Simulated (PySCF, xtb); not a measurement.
Al(F)2(Cl)(OH2) (AlClF₂H₂O), SMILES O.[F][Al]([Cl])[F] (of its parts, which are bonded in the computed structure), neutral, multiplicity 1.

Harmonic wavenumbers (cm⁻¹) from GFN2-xTB (xtb) at its own minimum, in rising order: 94, 110, 131, 152, 176, 246, 287, 354, 384, 497, 742, 789, 1400, 3506, 3541.

### Question
What does PBE0-D3(BJ)/def2-SVP in PySCF give at its own minimum? (An estimate is asked for; the answer gives what the named calculation found.)

### Answer
117, 133, 179, 225, 253, 262, 448, 498, 567, 662, 810, 930, 1600, 3793, 3886. Paired by order, the mean absolute difference is 130 cm⁻¹ and the zero-point energies are 17.7 and 20.5 kcal/mol.
